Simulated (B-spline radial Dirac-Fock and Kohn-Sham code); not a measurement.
## Ionisation of each subshell: Rf⁷¹⁺

System: the Rf⁷¹⁺ ion in the configuration [Ar] 3d10 4s2 4p3 (predicted ground configuration); nuclear rms radius 5.9532 fm (A = 267).

Calculated with a radial B-spline solver, using Dirac-Fock (average of configuration) total-energy differences with a finite nucleus, the Breit interaction including its frequency dependence, and self-energy and vacuum-polarisation corrections. Electron correlation is not included. Energies are counted from the vacuum level. Subshells whose hole state is unreliable or did not converge are left out.

All terms are in eV, carry their sign (relaxation lowers the binding energy) and add up to the binding energy; ⟨r⟩ is the mean radius of the orbital in the initial state.

```
  subshell  −ε (Koopmans)  relaxation    Breit  self-energy  vacuum polarisation  binding energy  ⟨r⟩ (bohr)
    K (1s)       162893.8      -69.88  -745.43      -575.23               175.15        161678.5       0.011
   L1 (2s)        35978.7      -25.53  -101.11      -103.69                31.23         35779.6       0.046
L3 (2p3/2)        27778.2      -23.68   -79.33        -9.83                -0.83         27664.6       0.049
   M1 (3s)        12796.7       -5.17   -23.51       -25.20                 7.72         12750.6       0.119
M3 (3p3/2)        10559.9       -4.40   -17.63        -3.04                -0.26         10534.6       0.131
M4 (3d3/2)         9920.0       -6.23   -16.52         1.21                -0.30          9898.2       0.112
M5 (3d5/2)         9582.7       -5.46   -11.38         0.41                -0.27          9566.0       0.118
   N1 (4s)         6218.9       -0.61    -8.18        -8.62                 2.65          6204.1       0.238
 N2,3 (4p)         5610.5       -0.57    -8.14        -1.29                 0.13          5600.6       0.261
```

For the deepest level, K (1s), the Breit terms make up -0.461 % of the binding energy, QED -0.247 % and orbital relaxation -0.043 %.

Spin-orbit splittings: 3d 332.2 eV.

Going to the tabulated ground configuration of the next ion removes an electron from N2,3 (4p), computed at 5600.6 eV. NIST lists 5390 ± 60 eV as the ionisation energy of this species (theoretical), -210.62 eV from the computed value. Where a p, d or f shell is open in either ion the computed value averages over both j values and all terms, while the table refers to the lowest levels; that difference holds spin-orbit splitting (largest in heavy or highly charged ions), term energies where several electrons share open shells, and correlation, and it can reach 10 % or more.
